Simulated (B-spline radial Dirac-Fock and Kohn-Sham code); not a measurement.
# How the binding energies of P²⁺ add up

System: phosphorus as P²⁺, configuration [Ne] 3s2 3p1, inside a Watson sphere of charge -2 and radius 2 Å (a model of the Madelung potential; inside it an electron's potential energy is raised by 14.4 eV); nuclear rms radius 3.1889 fm (A = 31).

Input file task.json (cfg lists n, l and occupation; rrms is the nuclear radius in fm):

```json
{"items": [{
  "Z": 15,
  "q": 2,
  "cfg": [[1, 0, 2], [2, 0, 2], [2, 1, 6], [3, 0, 2], [3, 1, 1]],
  "A": 31,
  "rrms": 3.1889,
  "watson": [-2, 2.0],
  "do": ["binding"]
}]}
```

Run with: `python xray_run.py task.json out`

Model: ΔSCF Dirac-Fock with Breit, self-energy and vacuum polarisation, finite nucleus, configuration average. Program: a B-spline atomic structure program. No correlation. Energies are counted from the vacuum level.

All terms are in eV, carry their sign (relaxation lowers the binding energy) and add up to the binding energy; ⟨r⟩ is the mean radius of the orbital in the initial state.

| subshell | −ε (Koopmans) | relaxation | Breit | self-energy | vacuum polarisation | binding energy | ⟨r⟩ (bohr) |
| --- | --- | --- | --- | --- | --- | --- | --- |
| 1s | 2193.0 | -25.22 | -1.28 | -0.56 | 0.04 | 2166.0 | 0.103 |
| 2s | 215.1 | -5.12 | -0.05 | -0.04 | 0.00 | 209.9 | 0.513 |
| 2p1/2 | 157.2 | -6.08 | -0.09 | 0.01 | 0.00 | 151.0 | 0.481 |
| 2p3/2 | 156.2 | -6.03 | -0.05 | 0.01 | 0.00 | 150.1 | 0.483 |
| 3s | 24.26 | -0.42 | 0.00 | 0.00 | 0.00 | 23.83 | 1.767 |
| 3p | 15.32 | -0.24 | 0.00 | 0.00 | 0.00 | 15.07 | 2.002 |

For the deepest level, K (1s), the Breit terms make up -0.059 % of the binding energy, QED -0.024 % and orbital relaxation -1.164 %.

Spin-orbit splittings: 2p 0.87 eV.

Values without a named source are computed, but for edge energies of neutral atoms, which are taken from tables.
